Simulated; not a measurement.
Isolated molecules relaxed with PBE0-D4/def2-TZVP; ΔE leaves out vibrations. CCSD(T)/CBS is the MP2 limit (def2-TZVPP, def2-QZVPP) plus CCSD(T) − MP2 in def2-TZVPP, frozen cores. This one scheme is used for every species. Functionals use def2-TZVPP. HSE06 is defined as in plane-wave codes. For Sc outer-core shells are correlated without core-valence functions, which leaves a few kJ/mol of doubt a bond. Scalar relativity is left out up to krypton. One conformer a species, not always the lowest.

`CC#C[SiH3]` + `[OH][Sc]([F])[F]` → `[F][Sc]([F])[O][SiH3]` + `C#CC`  (ligand exchange at the Si–C bond)

`CC#C[SiH3]`:

```xyz
10

C    -1.374   -1.757   -0.110
C    -0.483   -0.620   -0.039
C     0.262    0.331    0.020
Si    1.376    1.760    0.110
H    -2.208   -1.641    0.587
H    -0.847   -2.681    0.142
H    -1.787   -1.866   -1.116
H     2.115    1.907   -1.169
H     2.352    1.572    1.214
H     0.593    2.996    0.362
```

`[OH][Sc]([F])[F]`:

Cartesian coordinates in Å:
```
O 0.018 -0.502 1.197
Sc -0.008 0.214 -0.511
F -0.308 2.018 -0.773
F 0.268 -0.861 -1.988
H 0.031 -0.869 2.075
```

`[F][Sc]([F])[O][SiH3]`:

Cartesian coordinates in Å:
```
F -2.213 2.413 0.224
Sc -0.486 1.886 -0.144
F 0.767 3.138 -0.651
O -0.006 0.074 -0.005
Si 0.392 -1.506 0.116
H -0.113 -2.064 1.399
H 1.869 -1.673 0.071
H -0.211 -2.268 -1.011
```

`C#CC`:

Cartesian coordinates in Å:
```
C -1.115 -1.184 -0.494
C -0.328 -0.349 -0.145
C 0.623 0.661 0.276
H -1.814 -1.926 -0.802
H 0.953 0.482 1.301
H 1.505 0.658 -0.369
H 0.177 1.658 0.233
```

CCSD(T)/CBS gives -72.1 kJ/mol.

**Question.** Another level gave -55.4 kJ/mol. Which?
A. BHLYP-D4/def2-TZVPP
B. r2SCAN0-D4/def2-TZVPP
C. HSE06-D4/def2-TZVPP
D. PBE/def2-TZVPP

**Answer.** D. PBE -55.4, r2SCAN0-D4 -66.9, HSE06-D4 -60.1, BHLYP-D4 -75.1 kJ/mol.

Largest T1 diagnostic among the species: 0.017.

From PBE to PBE0 (25 % exact exchange), in def2-TZVPP and without D4, ΔE moves by −5.1 kJ/mol. Leaving LDA and LC-ωPBE aside and taking each functional with its dispersion term where it has one, the values, not all of them listed here, spread over 20.8 kJ/mol, from BHLYP-D4 to revPBE-D4. In def2-TZVPP, CCSD(T) changes the Hartree–Fock value by +14.4 kJ/mol (the triples alone add +2.6 kJ/mol) and MP2 changes it by +16.4 kJ/mol.

CCSD(T)/CBS has its own doubt, a few kJ/mol and more with outer-core shells, so smaller differences from it don't rank the levels.

Wall times of runs on species here (5 to 10 atoms): revPBE-D4/def2-TZVPP single point (4 runs), 0.6 to 2.5 s each on 2 to 4 threads; HSE06-D4/def2-TZVPP single point, 2.4 s on 2 threads; LC-wPBE/def2-TZVPP single point (3 runs), 0.75 to 3 s each on 2 to 4 threads; r2SCAN0-D4/def2-TZVPP single point (4 runs), 1.4 to 6 s each on 2 to 4 threads; PBE0-D4/def2-TZVP relaxation (4 runs), 4.9 to 24 s each on 2 to 4 threads; PBE0-D4/def2-TZVP vibrational analysis (4 runs), 21 s to 2.7 min each on 2 to 4 threads. They ran on Arm Neoverse V1 or Arm Neoverse V2 (where recorded). Some hosts were shared, so the times are rough. The program was a development build.
